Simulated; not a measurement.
Z-matrix (Å, degrees):
```
C
H 1 1.0965
H 1 1.0966 2 106.63
Si 1 1.8760 2 108.40 3 -116.84
H 4 1.4833 1 110.34 2 -66.27
H 4 1.4835 5 108.20 1 120.94
H 4 1.4838 5 108.38 6 116.98
Si 1 1.8814 2 108.39 3 117.14
H 8 1.4853 1 108.80 2 59.74
H 8 1.4861 9 107.69 1 118.54
C 8 1.8766 9 109.72 10 119.05
H 11 1.0932 8 111.35 9 58.67
H 11 1.0933 12 107.89 8 121.78
H 11 1.0938 12 107.80 13 116.23
```
Charge 0, multiplicity 1.

Level of theory: frozen-core CCSD(T)/cc-pVTZ // TPSSh-D3(BJ)/def2-TZVP.

```yaml
HF energy: -659.49437 Ha
MP2 correlation energy: -0.61795 Ha
```

Q: Estimate the CCSD correlation energy, the (T) correction, the total energy and the T1 diagnostic.

A: 
The CCSD correlation energy is -0.68397 Ha. The (T) correction comes out as -0.02467 Ha. The CCSD(T) total energy is -660.20302 Ha and the T1 diagnostic is 0.010.
